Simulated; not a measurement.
Results of a calculation; reference values are marked as such.
All-electron atom: Bk64+ in [Ar] 3d10 4s2 4p3. Level of theory: scalar-relativistic Kohn-Sham, LDA (Slater exchange, VWN5 correlation), spin-polarised, spherical densities, finite nucleus; open shells are filled with parallel spins first (spin-orbit coupling, left out, can overturn this in heavy ions); Fermi nuclear charge, rms radius 5.82 fm (estimated from 0.836 A^(1/3) + 0.57 fm) (a radial shooting solver on a logarithmic mesh with Libxc functionals).

Normalised radial functions P(r) = r R(r), r in bohr:

```
   r/bohr * 3d up (the largest magnitude, 2.87, reaches the edge; | marks zero)
  0.00169 *
 0.002403 *
 0.003417 *
 0.004858 *
 0.006963 *
 0.009901 |*
  0.01408 | *
  0.02018 |     *
  0.02869 |           *
   0.0408 |                      *
  0.05801 |                                     *
  0.08315 |                                                   *
   0.1182 |                                                      *
   0.1681 |                                       *
    0.241 |                *
   0.3426 |   *
   0.4872 *
   0.6927 *
```

3d up: eigenvalue -7975.0 eV, 0 radial nodes, <r> = 0.126 bohr, 90 % of the charge inside 0.194 bohr.

Time and hardware: the run behind this needed 0.17 s on one thread (processor not recorded).
